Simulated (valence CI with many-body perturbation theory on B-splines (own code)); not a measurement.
**Cf XXXIV: one-electron terms**

Method: valence CI with perturbative core correlation (CI+MBPT): five valence electrons over a frozen Dirac-Fock core [Kr] 4d10 4f14, a basis of 11 s, 11 p, 10 d, 8 f, 5 g, 2 h functions for each j, with the one-electron correlation potential Σ1, the two-electron term Σ2, the three-electron term Σ3, Breit, model QED; selected CI, second order for the rest, scaled by the run's own slope (own B-spline code, finite nucleus).

The last digits are not significant, and no measured levels were compared; by estimate large intervals hold to a few tenths of a per cent, small ones and those within an open d or f shell to about a per cent. Among the levels kept, up to 260 cm⁻¹ of a level comes from second order outside the variational space, and about a tenth of that is noise between levels of different J, which matters for small intervals. The list stops below the first excitations out of the core.

These are the spectroscopic orbitals of the CI (the correlating ones are not listed), shaped by the core and the other valence electrons. h is the expectation value of the core's Dirac-Fock operator, without the valence repulsion; Σ1 is computed up to l = 3 at one energy for each symmetry, that of its lowest orbital but kept below the first core excitation, so for empty shells it is not the orbital's own correlation shift; Breit and QED include the response of the core.

| Orbital | h (hartree) | Σ1 (cm⁻¹) | Breit (cm⁻¹) | QED (cm⁻¹) | ⟨r⟩ (bohr) |
| --- | --- | --- | --- | --- | --- |
| 5s1/2 | -53.672 | -25751 | 11509 | 9142 | 0.5536 |
| 6s1/2 | -32.743 | -8693 | 5171 | 4138 | 0.9131 |
| 7s1/2 | -22.137 | -4141 | 2717 | 2216 | 1.363 |
| 8s1/2 | -15.983 | -2356 | 1634 | 1337 | 1.898 |
| 9s1/2 | -12.085 | -1482 | 1062 | 870 | 2.521 |
| 10s1/2 | -9.4596 | -997 | 729 | 598 | 3.232 |
| 5p1/2 | -50.672 | -25714 | 17485 | 1287 | 0.5635 |
| 6p1/2 | -31.225 | -8729 | 7867 | 581 | 0.9373 |
| 7p1/2 | -21.272 | -4254 | 4192 | 319 | 1.397 |
| 8p1/2 | -15.443 | -2448 | 2553 | 195 | 1.943 |
| 9p1/2 | -11.727 | -1553 | 1672 | 128 | 2.578 |
| 10p1/2 | -9.2091 | -1051 | 1155 | 88.3 | 3.300 |
| 5p3/2 | -46.488 | -19473 | 8181 | 1586 | 0.6180 |
| 6p3/2 | -29.214 | -7191 | 3843 | 748 | 1.005 |
| 7p3/2 | -20.138 | -3636 | 2458 | 418 | 1.478 |
| 8p3/2 | -14.739 | -2137 | 1519 | 259 | 2.039 |
| 9p3/2 | -11.259 | -1373 | 1005 | 172 | 2.687 |
| 10p3/2 | -8.8832 | -939 | 700 | 119 | 3.423 |
| 5d3/2 | -41.839 | -17015 | 6268 | -343 | 0.6404 |
| 6d3/2 | -26.814 | -6701 | 3037 | -162 | 1.052 |
| 7d3/2 | -18.742 | -3545 | 1748 | -92.4 | 1.545 |
| 8d3/2 | -13.856 | -2137 | 1101 | -57.7 | 2.127 |
| 9d3/2 | -10.664 | -1398 | 739 | -38.5 | 2.796 |
| 5d5/2 | -41.062 | -15717 | 4058 | -3.0 | 0.6547 |
| 6d5/2 | -26.424 | -6302 | 1965 | 1.3 | 1.069 |
| 7d5/2 | -18.516 | -3353 | 1159 | 1.6 | 1.565 |
| 8d5/2 | -13.712 | -2028 | 730 | 1.4 | 2.150 |
| 9d5/2 | -10.568 | -1329 | 489 | 1.1 | 2.823 |
| 5f5/2 | -35.391 | -13104 | 1838 | -317 | 0.6874 |
| 6f5/2 | -23.535 | -5753 | 997 | -166 | 1.130 |
| 7f5/2 | -16.829 | -3181 | 598 | -98.7 | 1.656 |
| 8f5/2 | -12.639 | -1969 | 388 | -63.6 | 2.269 |
| 5f7/2 | -35.185 | -12629 | 806 | -186 | 0.6928 |
| 6f7/2 | -23.427 | -5544 | 417 | -97.4 | 1.136 |
| 7f7/2 | -16.764 | -3062 | 249 | -57.9 | 1.663 |
| 8f7/2 | -12.596 | -1895 | 159 | -37.2 | 2.277 |
| 5g7/2 | -29.989 |  | 356 | -59.1 | 0.7125 |
| 6g7/2 | -20.843 |  | 207 | -45.8 | 1.181 |
| 7g7/2 | -15.261 |  | 121 | -31.8 | 1.735 |
| 5g9/2 | -29.967 |  | -59.8 | -28.9 | 0.7137 |
| 6g9/2 | -20.824 |  | -62.7 | -26.0 | 1.183 |
| 7g9/2 | -15.247 |  | -47.4 | -18.6 | 1.737 |
| 6h9/2 | -19.951 |  |  |  | 1.127 |
| 6h11/2 | -19.944 |  |  |  | 1.127 |

Among the shells of the start configuration 5s2 5p3, Σ1 is largest in size for 5s1/2, where it is 0.22 % of h.

Lowest root of each symmetry, sizes in configuration state functions:

| J | Parity | Roots | Reference | Variational | Second order | Change by selected CI (cm⁻¹) | Change by second order (cm⁻¹) |
| --- | --- | --- | --- | --- | --- | --- | --- |
| 1/2 | even | 3 | 85 | 31999 | 834858 | -10202 | -47 |
| 3/2 | even | 4 | 138 | 31998 | 1421444 | -9611 | -87 |
| 5/2 | even | 4 | 147 | 32000 | 2059614 | -9452 | -193 |
| 7/2 | even | 2 | 115 | 31987 | 1928746 | -9251 | -260 |
| 1/2 | odd | 2 | 90 | 31354 | 567470 | -9447 | -23 |
| 3/2 | odd | 4 | 154 | 31999 | 1117982 | -8676 | -52 |
| 5/2 | odd | 2 | 171 | 31994 | 1611559 | -8321 | -83 |

Cost: the calculation behind this needed 2 min of wall time on one thread of Arm Neoverse V2. The host was shared with other jobs, which can slow a run.
